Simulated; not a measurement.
Dispersion coefficients C6 (hartree bohr^6) between ground-configuration atoms and ions, from the Casimir-Polder integral (3/pi) of alpha_A(iw) alpha_B(iw). All-electron calculation, scalar-relativistic Kohn-Sham, LB94 model potential, spin-polarised, spherical densities, finite nucleus; open shells are filled with parallel spins first; Fermi nuclear charge, rms radius of each element as measured or else 0.836 A^(1/3) + 0.57 fm. Program: a radial shooting solver on a logarithmic mesh with Libxc functionals. Response by self-consistent Sternheimer equations with the Hartree and adiabatic LDA kernel, the relativistic mass of each level held fixed and spin-orbit coupling left out. For heavy and open-shell atoms this level of theory can miss by tens of per cent.

| C6 | Ni | Cu+ | Zn2+ | Ga3+ | Ge4+ | As5+ | Se6+ | Br7+ | Kr8+ |
|---|---|---|---|---|---|---|---|---|---|
| Ni | 245.9 |  |  |  |  |  |  |  |  |
| Cu+ | 61.99 | 19.56 |  |  |  |  |  |  |  |
| Zn2+ | 32.09 | 11.29 | 6.856 |  |  |  |  |  |  |
| Ga3+ | 19.02 | 7.208 | 4.535 | 3.082 |  |  |  |  |  |
| Ge4+ | 12.34 | 4.925 | 3.180 | 2.207 | 1.608 |  |  |  |  |
| As5+ | 8.525 | 3.535 | 2.328 | 1.643 | 1.213 | 0.9261 |  |  |  |
| Se6+ | 6.171 | 2.633 | 1.761 | 1.259 | 0.9406 | 0.7250 | 0.5724 |  |  |
| Br7+ | 4.627 | 2.019 | 1.367 | 0.9882 | 0.7451 | 0.5791 | 0.4605 | 0.3729 |  |
| Kr8+ | 3.566 | 1.584 | 1.084 | 0.7902 | 0.6006 | 0.4702 | 0.3763 | 0.3064 | 0.2531 |

Static polarisabilities (bohr^3): Ni ([Ar] 3d8 4s2) 34.96, Cu+ ([Ar] 3d10) 5.923, Zn2+ ([Ar] 3d10) 2.564, Ga3+ ([Ar] 3d10) 1.375, Ge4+ ([Ar] 3d10) 0.8372, As5+ ([Ar] 3d10) 0.5537, Se6+ ([Ar] 3d10) 0.3882, Br7+ ([Ar] 3d10) 0.2840, Kr8+ ([Ar] 3d10) 0.2147. The combination rule 2 Ca Cb / ((alpha_b/alpha_a) Ca + (alpha_a/alpha_b) Cb) gives 2.201 for Zn2+-As5+, against 2.328 from the integral.

Cost: 9 timed runs behind this needed 0.7 to 0.92 s of wall time each (median 0.73 s), on one thread (processor not recorded).
